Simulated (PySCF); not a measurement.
C₄H₆F₂, SMILES [C@@H]1(F)[C@H](CC1)F.

Geometry optimised at PBE0-D3(BJ)/def2-SVP. The structure was generated by enumeration; whether it is a known compound was not checked.

Two levels are set side by side: TDA-PBE/def2-SVPD (PySCF) and TDA-ωB97X/def2-SVPD (PySCF). Vertical, same geometry. The lowest singlet is HOMO→LUMO 99 % with PBE and HOMO→LUMO+1 86 % with the other functional; states are paired by order. Differences are taken from unrounded values.

```json
[
 {"quantity": "lowest singlet excitation (eV)", "TDA-ωB97X": "9.09"},
 {"quantity": "lowest triplet excitation (TDA) (eV)", "TDA-ωB97X": "8.72"}
]
```

Problem. What does TDA-PBE give, and how far is it from TDA-ωB97X? (Estimate from the structure and the level; the computed values follow.)

Solution. 
```
quantity                              TDA-PBE  TDA-PBE minus TDA-ωB97X
------------------------------------  -------  -----------------------
lowest singlet excitation (eV)           7.43                    -1.66
lowest triplet excitation (TDA) (eV)     7.15                    -1.57
```

A lower first singlet is the usual sign of a functional without exact exchange. Differences between two approximate levels are no errors against the true value.

Rough cost on one machine, each run with all the roots and properties that it gave: TDA-ωB97X against TDA-PBE about 6 times.
